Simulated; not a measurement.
## Nudged elastic band run: BF$_{3}$H$_{5}$NO

input.yaml

```yaml
crystal:
  periodic: [false, false, false]
  atoms:
    - { symbol: B, position_ang: [0.323636, -1.239586, 0.028052] }
    - { symbol: O, position_ang: [0.901607, -0.213155, -0.87677] }
    - { symbol: F, position_ang: [-1.109323, -1.221947, -0.181316] }
    - { symbol: F, position_ang: [0.889786, -2.493249, -0.183796] }
    - { symbol: H, position_ang: [-0.259791, 1.009814, 1.171609] }
    - { symbol: F, position_ang: [0.516539, -0.753705, 1.381794] }
    - { symbol: H, position_ang: [0.118493, 1.019768, -0.432506] }
    - { symbol: "N", position_ang: [-0.643657, 1.345668, 0.27509] }
    - { symbol: H, position_ang: [1.573383, -0.507138, -1.505214] }
    - { symbol: H, position_ang: [-1.432373, 0.720059, 0.059427] }
    - { symbol: H, position_ang: [-0.8783, 2.333372, 0.263631] }
basis:
  gaussian: { orbitals: "6-31G" }
hamiltonian:
  xc: cam_b3lyp
  dispersion: d4
neb:
  order_check: false
  images: 7
  f_tol: 0.05
  max_iterations: 60
  final_atoms:
    - { symbol: B, position_ang: [0.36970657, -1.44318089, 0.04490298] }
    - { symbol: O, position_ang: [0.47676554, -0.29408441, -0.92829997] }
    - { symbol: F, position_ang: [-0.48006315, -2.43359019, -0.47136276] }
    - { symbol: F, position_ang: [1.64953378, -1.93272775, 0.3455895] }
    - { symbol: H, position_ang: [-0.63965534, 0.81191776, 1.05409788] }
    - { symbol: F, position_ang: [-0.23235677, -0.83371314, 1.22732925] }
    - { symbol: H, position_ang: [-0.04979343, 0.87844992, -0.45730387] }
    - { symbol: "N", position_ang: [-0.55747548, 1.5458424, 0.32090157] }
    - { symbol: H, position_ang: [0.89797663, -0.49540807, -1.77506218] }
    - { symbol: H, position_ang: [-1.46845168, 1.88007227, 0.01654369] }
    - { symbol: H, position_ang: [0.03381333, 2.31632311, 0.62266491] }
  initial_path:
    images:
      - { positions_ang: [[0.323636, -1.239586, 0.028052], [0.901607, -0.213155, -0.87677], [-1.109323, -1.221947, -0.181316], [0.889786, -2.493249, -0.183796], [-0.259791, 1.009814, 1.171609], [0.516539, -0.753705, 1.381794], [0.118493, 1.019768, -0.432506], [-0.643657, 1.345668, 0.27509], [1.573383, -0.507138, -1.505214], [-1.432373, 0.720059, 0.059427], [-0.8783, 2.333372, 0.263631]] }
      - { positions_ang: [[0.30867902, -1.30903132, 0.01446275], [0.80195848, -0.2264159, -0.96151182], [-1.05819452, -1.43627696, -0.18508021], [1.00807736, -2.42549212, -0.11341684], [-0.27597826, 0.88514321, 1.15139908], [0.41828743, -0.71034042, 1.37618995], [0.06969935, 0.95303069, -0.4987236], [-0.6382139, 1.38652955, 0.2711954], [1.54291201, -0.41132258, -1.44237623], [-1.47761535, 0.94768811, 0.07904224], [-0.69961161, 2.34638873, 0.30882028]] }
      - { positions_ang: [[0.29372204, -1.37847664, 0.00087351], [0.70230996, -0.23967679, -1.04625363], [-1.00706605, -1.65060693, -0.18884442], [1.12636873, -2.35773524, -0.04303768], [-0.29216552, 0.76047242, 1.13118915], [0.32003585, -0.66697584, 1.37058591], [0.02090569, 0.88629339, -0.56494121], [-0.6327708, 1.4273911, 0.26730079], [1.51244101, -0.31550716, -1.37953846], [-1.52285771, 1.17531722, 0.09865748], [-0.52092321, 2.35940546, 0.35400957]] }
      - { positions_ang: [[0.27876506, -1.44792196, -0.01271574], [0.60266144, -0.25293769, -1.13099545], [-0.95593757, -1.86493689, -0.19260862], [1.24466009, -2.28997836, 0.02734147], [-0.30835278, 0.63580164, 1.11097923], [0.22178428, -0.62361126, 1.36498186], [-0.02788796, 0.81955608, -0.63115881], [-0.6273277, 1.46825266, 0.26340619], [1.48197002, -0.21969174, -1.31670069], [-1.56810006, 1.40294634, 0.11827272], [-0.34223482, 2.37242219, 0.39919885]] }
      - { positions_ang: [[0.26380808, -1.51736728, -0.02630499], [0.50301292, -0.26619858, -1.21573727], [-0.9048091, -2.07926685, -0.19637283], [1.36295146, -2.22222148, 0.09772063], [-0.32454004, 0.51113085, 1.0907693], [0.12353271, -0.58024667, 1.35937782], [-0.07668161, 0.75281877, -0.69737642], [-0.6218846, 1.50911421, 0.25951159], [1.45149902, -0.12387632, -1.25386292], [-1.61334241, 1.63057545, 0.13788796], [-0.16354643, 2.38543892, 0.44438813]] }
      - { positions_ang: [[0.2902827, -1.49882068, -0.008503], [0.49645108, -0.27317004, -1.14387794], [-0.79862261, -2.16784769, -0.26512031], [1.43459704, -2.14984805, 0.15968785], [-0.40331887, 0.58632758, 1.08160145], [0.03456034, -0.64361329, 1.32636568], [-0.06995957, 0.78422656, -0.63735828], [-0.60578232, 1.51829626, 0.27485908], [1.31311842, -0.21675926, -1.38416274], [-1.57711973, 1.69294965, 0.10755189], [-0.11420649, 2.36815996, 0.48895733]] }
      - { positions_ang: [[0.31675732, -1.48027409, 0.009299], [0.48988923, -0.2801415, -1.07201862], [-0.69243612, -2.25642852, -0.33386779], [1.50624262, -2.07747462, 0.22165506], [-0.48209769, 0.6615243, 1.07243359], [-0.05441203, -0.70697991, 1.29335354], [-0.06323752, 0.81563434, -0.57734014], [-0.58968004, 1.52747831, 0.29020658], [1.17473782, -0.3096422, -1.51446255], [-1.54089704, 1.75532386, 0.07721582], [-0.06486655, 2.35088101, 0.53352652]] }
      - { positions_ang: [[0.34323195, -1.46172749, 0.02710099], [0.48332739, -0.28711295, -1.00015929], [-0.58624963, -2.34500936, -0.40261527], [1.5778882, -2.00510118, 0.28362228], [-0.56087652, 0.73672103, 1.06326573], [-0.1433844, -0.77034652, 1.26034139], [-0.05651548, 0.84704213, -0.51732201], [-0.57357776, 1.53666035, 0.30555407], [1.03635723, -0.40252513, -1.64476237], [-1.50467436, 1.81769807, 0.04687976], [-0.01552661, 2.33360206, 0.57809572]] }
      - { positions_ang: [[0.36970657, -1.44318089, 0.04490298], [0.47676554, -0.29408441, -0.92829997], [-0.48006315, -2.43359019, -0.47136276], [1.64953378, -1.93272775, 0.3455895], [-0.63965534, 0.81191776, 1.05409788], [-0.23235677, -0.83371314, 1.22732925], [-0.04979343, 0.87844992, -0.45730387], [-0.55747548, 1.5458424, 0.32090157], [0.89797663, -0.49540807, -1.77506218], [-1.46845168, 1.88007227, 0.01654369], [0.03381333, 2.31632311, 0.62266491]] }
```

Run as:

```bash
$ dft run input.yaml --threads 2 --pin off --max-ram 3072MiB --backend cpu --events-out ev --progress --plain --runs-dir out
```

Output, in part (warnings, iteration lines, the closing report on the highest movable image, with atoms numbered from 0):

```
NEB end point (image 0): max|allowed force component| = 2.959e-2 eV/Å (the criterion of neb.relax_end_points is 1.000e-2)
NEB end point (image 8): max|allowed force component| = 2.503e-2 eV/Å (the criterion of neb.relax_end_points is 1.000e-2)
NEB iter   1: max|band force component| = 1.199e1 eV/Å  barrier→ = 1.9112 eV  barrier← = 1.9130 eV  Δτ_max = 0.1906 Å  (217 SCF iters)
NEB iter   2: max|band force component| = 3.645e0 eV/Å  barrier→ = 1.0503 eV  barrier← = 1.0521 eV  Δτ_max = 0.1927 Å  (188 SCF iters)
NEB iter   3: max|band force component| = 2.707e0 eV/Å  barrier→ = 0.5172 eV  barrier← = 0.5190 eV  Δτ_max = 0.1175 Å  (191 SCF iters)
NEB iter   4: max|band force component| = 9.953e-1 eV/Å  barrier→ = 0.1514 eV  barrier← = 0.1531 eV  Δτ_max = 0.1071 Å  (188 SCF iters)
NEB iter   5: max|band force component| = 5.375e-1 eV/Å  barrier→ = 0.0592 eV  barrier← = 0.0610 eV  Δτ_max = 0.0837 Å  (187 SCF iters)
NEB iter   6: max|band force component| = 2.188e-1 eV/Å  barrier→ = 0.0351 eV  barrier← = 0.0369 eV  CI = image 4  Δτ_max = 0.0881 Å  (187 SCF iters)
NEB iter   7: max|band force component| = 1.759e-1 eV/Å  barrier→ = 0.0298 eV  barrier← = 0.0316 eV  CI = image 4  Δτ_max = 0.0614 Å  (184 SCF iters)
NEB iter   8: max|band force component| = 9.938e-2 eV/Å  barrier→ = 0.0261 eV  barrier← = 0.0279 eV  CI = image 4  Δτ_max = 0.0573 Å  (187 SCF iters)
NEB iter   9: max|band force component| = 1.546e-1 eV/Å  barrier→ = 0.0240 eV  barrier← = 0.0258 eV  CI = image 4  Δτ_max = 0.0288 Å  (181 SCF iters)
NEB iter  10: max|band force component| = 8.841e-2 eV/Å  barrier→ = 0.0230 eV  barrier← = 0.0248 eV  CI = image 4  Δτ_max = 0.0202 Å  (176 SCF iters)
NEB iter  11: max|band force component| = 3.610e-2 eV/Å  barrier→ = 0.0227 eV  barrier← = 0.0245 eV  CI = image 4  Δτ_max = 0.0000 Å  (344 SCF iters)
Total energy: -12445.04717796 eV, -457.3470482342 hartree
Atom 0 at     0.355077    -1.331794     0.046337 Å, force     0.008067     0.036164     0.004904 eV/Å
Atom 1 at     0.791380    -0.220949    -0.861977 Å, force    -0.014631    -0.023795     0.016281 eV/Å
Atom 2 at    -0.972522    -1.699674    -0.279159 Å, force     0.000509    -0.008583     0.002962 eV/Å
Atom 3 at     1.262436    -2.390148    -0.013484 Å, force    -0.010129    -0.002450     0.004880 eV/Å
Atom 4 at    -0.431124     0.800735     1.086406 Å, force    -0.000956     0.004483     0.000783 eV/Å
Atom 5 at     0.311797    -0.717198     1.374858 Å, force    -0.000227    -0.016731     0.000850 eV/Å
Atom 6 at     0.018486     0.918480    -0.473397 Å, force    -0.007984     0.014341     0.013067 eV/Å
Atom 7 at    -0.648350     1.417631     0.273978 Å, force    -0.002395    -0.008029    -0.015675 eV/Å
Atom 8 at     1.357725    -0.471839    -1.602683 Å, force     0.016203     0.011568    -0.027882 eV/Å
Atom 9 at    -1.623122     1.301590     0.001633 Å, force     0.009497     0.001764     0.000613 eV/Å
Atom 10 at    -0.421783     2.393068     0.447489 Å, force     0.002045    -0.008733    -0.000784 eV/Å
Dipole moment:    -0.363596     1.771058    -0.292438 e Å
```

The run converged. A vibrational analysis at the climbing image gives one clearly imaginary mode, 56i cm⁻¹: a first-order saddle point. Limits of this set-up: no polarisation functions.

Final band:

```
image  path coordinate (Å)  energy (kJ/mol)
    0                 0.00              0.0
    1                 0.30              0.2
    2                 0.60              0.9
    3                 0.89              1.8
    4                 1.19              2.2
    5                 1.61              1.6
    6                 2.02              0.7
    7                 2.44              0.0
    8                 2.86             -0.2
```

Run time: 2.3 min on 2 threads of Arm Neoverse V2 (shared host), peak memory 0.17 GiB.
